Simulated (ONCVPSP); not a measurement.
Ac (Z = 89) ONCV: all-electron and pseudo phase curves

actinium (Ac), optimised norm-conserving Vanderbilt (ONCV), made with ONCVPSP 4.0.1 (LDA (Perdew-Zunger), scalar-relativistic). Core [Xe] 4f14 5d10, reference 6s2 6p6 6d1 7s1.5 (charge +0.5). Waves: 6s+7s: rc 3.10 bohr, ncon 4, nbas 8, qcut 3 1/bohr, 2 projectors; 6p: rc 2.00 bohr, ncon 4, nbas 8, qcut 4.2 1/bohr, 2 projectors, debl 0.8 Ha; 6d: rc 4.00 bohr, ncon 4, nbas 9, qcut 3.2 1/bohr, 2 projectors, debl 0.4 Ha; f scattering state at 0.18 Ha: rc 3.75 bohr, ncon 4, nbas 7, qcut 2.9 1/bohr, 3 projectors, debl 0.9 Ha. Local part: polynomial inside 1.25 bohr (lpopt 5, dvloc0 0 Ha). Core correction: none.

In the p channel the program set the typed energies aside and used -0.846, 0.250 Ha. In the f channel the program set the typed energies aside and used -0.104, 0.796, 1.696 Ha.

The phase is arctan(r·R′/R) of the radial function R(r), unwrapped; energies in Ha, scanned from -3 to 5 Ha. A pole is an energy at which the radial function vanishes at the test radius. The pseudo phase is shifted by a multiple of π to meet the all-electron one at the reference energy, and phase errors are pseudo minus all-electron; the curves can meet again beyond the range given. Levels narrower than the energy grid can be missing from the lists of poles.

For each channel, where are the poles, and over which energies does the pseudopotential scatter like the atom?

| channel | radius (bohr) | reference energy (Ha) | poles, all-electron | poles, pseudo | unbroken range about the reference energy with phases within 0.05 rad | phase error 1 Ha above the reference energy (rad) |
| --- | --- | --- | --- | --- | --- | --- |
| s | 3.15 | -0.24 | -1.57, 1.12, 4.91 | -1.57, 1.04, 2.88 | below 1.5 | -0.008 |
| p | 2.03 | -0.85 | 0.82 | 0.82 | below 3.7 | -0.000 |
| d | 4.06 | -0.18 | -0.01, 1.49, 3.84 | -0.01, 1.50, 3.27, 4.25 | below 2.2 | +0.001 |
| f | 3.80 | -0.10 | -0.06, 1.13, 3.16 | -0.06, 1.13, 2.82 | below 1.9 | -0.000 |

Note: ghosts flagged at negative energy: s at -127.4 eV, p at -12.7 eV; GHOST(+) flagged for d at 90.5 eV. A true bound ghost makes a file unfit for plane-wave use.

Phases in the p channel:

```json
{"E (Ha)": "-2.98", "all-electron": "1.178", "pseudo": "1.176"}
{"E (Ha)": "-2.76", "all-electron": "1.133", "pseudo": "1.131"}
{"E (Ha)": "-2.54", "all-electron": "1.074", "pseudo": "1.072"}
{"E (Ha)": "-2.32", "all-electron": "0.991", "pseudo": "0.989"}
{"E (Ha)": "-2.10", "all-electron": "0.868", "pseudo": "0.866"}
{"E (Ha)": "-1.88", "all-electron": "0.675", "pseudo": "0.672"}
{"E (Ha)": "-1.66", "all-electron": "0.360", "pseudo": "0.358"}
{"E (Ha)": "-1.44", "all-electron": "-0.102", "pseudo": "-0.104"}
{"E (Ha)": "-1.22", "all-electron": "-0.580", "pseudo": "-0.580"}
{"E (Ha)": "-1.00", "all-electron": "-0.917", "pseudo": "-0.917"}
{"E (Ha)": "-0.78", "all-electron": "-1.125", "pseudo": "-1.125"}
{"E (Ha)": "-0.56", "all-electron": "-1.257", "pseudo": "-1.257"}
{"E (Ha)": "-0.34", "all-electron": "-1.346", "pseudo": "-1.346"}
{"E (Ha)": "-0.12", "all-electron": "-1.411", "pseudo": "-1.411"}
{"E (Ha)": "0.10", "all-electron": "-1.461", "pseudo": "-1.461"}
{"E (Ha)": "0.32", "all-electron": "-1.501", "pseudo": "-1.501"}
{"E (Ha)": "0.54", "all-electron": "-1.534", "pseudo": "-1.534"}
{"E (Ha)": "0.76", "all-electron": "-1.563", "pseudo": "-1.563"}
{"E (Ha)": "0.98", "all-electron": "-1.590", "pseudo": "-1.590"}
{"E (Ha)": "1.20", "all-electron": "-1.615", "pseudo": "-1.615"}
{"E (Ha)": "1.42", "all-electron": "-1.639", "pseudo": "-1.639"}
{"E (Ha)": "1.64", "all-electron": "-1.663", "pseudo": "-1.663"}
{"E (Ha)": "1.86", "all-electron": "-1.689", "pseudo": "-1.688"}
{"E (Ha)": "2.08", "all-electron": "-1.716", "pseudo": "-1.716"}
{"E (Ha)": "2.30", "all-electron": "-1.748", "pseudo": "-1.747"}
{"E (Ha)": "2.52", "all-electron": "-1.784", "pseudo": "-1.784"}
{"E (Ha)": "2.74", "all-electron": "-1.829", "pseudo": "-1.830"}
{"E (Ha)": "2.96", "all-electron": "-1.888", "pseudo": "-1.890"}
{"E (Ha)": "3.18", "all-electron": "-1.968", "pseudo": "-1.974"}
{"E (Ha)": "3.40", "all-electron": "-2.088", "pseudo": "-2.102"}
{"E (Ha)": "3.62", "all-electron": "-2.280", "pseudo": "-2.316"}
{"E (Ha)": "3.84", "all-electron": "-2.611", "pseudo": "-2.697"}
{"E (Ha)": "4.06", "all-electron": "-3.128", "pseudo": "-3.274"}
{"E (Ha)": "4.28", "all-electron": "-3.654", "pseudo": "-3.789"}
{"E (Ha)": "4.50", "all-electron": "-3.997", "pseudo": "-4.093"}
{"E (Ha)": "4.72", "all-electron": "-4.195", "pseudo": "-4.266"}
{"E (Ha)": "4.94", "all-electron": "-4.316", "pseudo": "-4.372"}
```

The ONCVPSP run behind this took 4.9 s on one thread (processor not recorded).
